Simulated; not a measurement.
Reactions of C₃H₉NSi, SMILES `CC(C)[Si]N`.

Isolated molecules relaxed with PBE0-D4/def2-TZVP; ΔE leaves out vibrations. CCSD(T)/CBS adds triple-zeta CCSD(T) − MP2 to the extrapolated MP2 energy (def2 sets, frozen cores). This one scheme is used for every species. DFT in def2-TZVPP. B3LYP here is the variant with VWN-RPA as its local correlation; programs differ in this. Elements past krypton have def2 core potentials. For Ga, In outer-core shells are correlated without core-valence functions, which leaves a few kJ/mol of doubt a bond. Scalar relativity is left out up to krypton. Each species was taken in one conformer, which may not be the lowest.

| reaction | B3LYP-D4 (eV) | r2SCAN-D4 (eV) | PBE0-D4 (eV) |
| --- | --- | --- | --- |
| `CC(C)[Si]N` + `[OH][In]([Cl])[Cl]` → `CC(C)[O][In]([Cl])[Cl]` + `N[SiH]` | 0.49 | 0.51 | 0.56 |
| `CC(C)[Si]N` + `[CH3][Al]([OH])[F]` → `CC(C)[O][Al]([CH3])[F]` + `N[SiH]` | 0.53 | 0.58 | 0.60 |
| `CC(C)[Si]N` + `[SH][GaH][Cl]` → `C[S][GaH][Cl]` + `CC[Si]N` | 0.04 | 0.05 | 0.06 |
| `CC(C)[Si]N` + `NC(O)(O)F` → `COC(N)(O)F` + `CC[Si]N` | 0.37 | 0.40 | 0.43 |
| `CC(C)[Si]N` + H₂S → `N[Si]S` + `CCC` | -1.28 | -1.33 | -1.30 |
| `CC(C)[Si]N` + `[BH2][AlH][OH]` → `[BH2][AlH][O]C` + `CC[Si]N` | 0.50 | 0.54 | 0.55 |

(1) Give the CCSD(T)/CBS values in the same order. (Best estimate.)

Largest T1 diagnostic: 0.015, for `N[SiH]`.

## Answers

(1) Computed: 0.52, 0.62, 0.08, 0.44, -1.24, 0.61 eV.

Wall times of runs on species here (3 to 17 atoms): PBE0-D4/def2-TZVPP single point (16 runs), 0.25 to 31 s each on 2 to 4 threads, plus one NVIDIA H100 GPU for 2 of the runs; PBE0-D4/def2-TZVP vibrational analysis (13 runs), 2.9 s to 4.2 min each on 2 to 4 threads. They ran on various AMD EPYC and Arm Neoverse processors (where recorded). Some hosts and some GPUs were shared, and the program was a development build.
